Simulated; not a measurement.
The thorium ion Th2+, 88 electrons, occupied as [Rn] 5f1 6d1 (the NIST ground configuration).

Method: scalar-relativistic Kohn-Sham, BLYP, spin-polarised, spherical densities, point nucleus; open shells are filled with parallel spins first (spin-orbit coupling, left out, can overturn this in heavy ions); computed with a radial shooting solver on a logarithmic mesh with Libxc functionals.

Energy parts (hartree):
part                       energy
total                 -26448.1876
kinetic                30867.7079
electron-nucleus      -66706.8818
Hartree                 9845.5409
exchange-correlation    -454.5546

Orbitals (lengths in bohr, moments of r in powers of bohr; r(90%) holds 90 % of the orbital's charge):
| orbital | occ. | eigenvalue (hartree) | r(90%) |
|---|---|---|---|
| 1s up | 1 | -4045.436 | 0.0260 |
| 1s down | 1 | -4045.436 | 0.0260 |
| 2s up | 1 | -750.4066 | 0.0924 |
| 2s down | 1 | -750.4061 | 0.0924 |
| 2p up | 3 | -627.7006 | 0.0897 |
| 2p down | 3 | -627.7001 | 0.0897 |
| 3s up | 1 | -188.2849 | 0.224 |
| 3s down | 1 | -188.2823 | 0.224 |
| 3p up | 3 | -154.0453 | 0.234 |
| 3p down | 3 | -154.0426 | 0.234 |
| 3d up | 5 | -123.4215 | 0.220 |
| 3d down | 5 | -123.4192 | 0.220 |
| 4s up | 1 | -47.55223 | 0.474 |
| 4s down | 1 | -47.55010 | 0.474 |
| 4p up | 3 | -36.36423 | 0.515 |
| 4p down | 3 | -36.36241 | 0.515 |
| 4d up | 5 | -24.79111 | 0.549 |
| 4d down | 5 | -24.78912 | 0.549 |
| 4f up | 7 | -12.39851 | 0.576 |
| 4f down | 7 | -12.39559 | 0.576 |
| 5s up | 1 | -10.71223 | 0.985 |
| 5s down | 1 | -10.70211 | 0.985 |
| 5p up | 3 | -7.30811 | 1.12 |
| 5p down | 3 | -7.29484 | 1.12 |
| 5d up | 5 | -3.65689 | 1.36 |
| 5d down | 5 | -3.63971 | 1.36 |
| 5f up | 1 | -0.50780 | 2.74 |
| 5f down | 0 | -0.48217 | 2.75 |
| 6s up | 1 | -2.06199 | 2.20 |
| 6s down | 1 | -2.03541 | 2.20 |
| 6p up | 3 | -1.25337 | 2.73 |
| 6p down | 3 | -1.22396 | 2.74 |
| 6d up | 1 | -0.51415 | 4.26 |
| 6d down | 0 | -0.48835 | 4.36 |

The highest occupied level is 5f up at -13.818 eV. Summed over all electrons, <r^2> = 63.07 bohr^2, which gives a Langevin (diamagnetic) susceptibility term of -50 x 10^-6 cm^3/mol.

Timing: the calculation behind this took 0.39 s of wall time on one thread (processor not recorded).
